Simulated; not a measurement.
Ag(pzH)Me (C₄H₇AgN₂). Total charge 0; singlet. Geometry PBE-D4/def2-SVP; atoms count from 1.

```xyz
14

Ag   -0.765   -0.621    1.295
N     0.208    0.336   -0.394
C     0.261    1.614   -0.806
C     1.036    1.728   -1.983
C     1.453    0.428   -2.263
N     0.934   -0.362   -1.287
H    -0.261    2.389   -0.235
H     1.262    2.633   -2.554
H     2.070    0.014   -3.068
H     1.029   -1.372   -1.165
C    -1.675   -1.565    2.887
H    -0.924   -2.060    3.537
H    -2.393   -2.334    2.535
H    -2.232   -0.826    3.501
```

In the def2 sets Ag takes a core potential; there is no spin–orbit coupling.

Question: Estimate the Mulliken populations from the PBE0/def2-TZVP orbitals of the program.

Answer: 
```tsv
atom	charge (e)	d electrons
Ag1	0.10	9.77
N2	-0.07	–
C3	-0.10	–
C4	-0.13	–
C5	-0.09	–
N6	-0.09	–
H7	0.15	–
H8	0.16	–
H9	0.16	–
H10	0.27	–
C11	-0.71	–
H12	0.11	–
H13	0.11	–
H14	0.11	–
```
Mulliken values depend strongly on the basis.

Question: And the Mayer bond orders between heavy atoms (over 0.3)?

Answer: Ag1–N2 0.35 (2.17 Å); Ag1–C11 0.94 (2.06 Å); N2–C3 1.51 (1.34 Å); N2–N6 1.10 (1.35 Å); C3–C4 1.38 (1.41 Å); C4–C5 1.52 (1.39 Å); C5–N6 1.30 (1.36 Å).
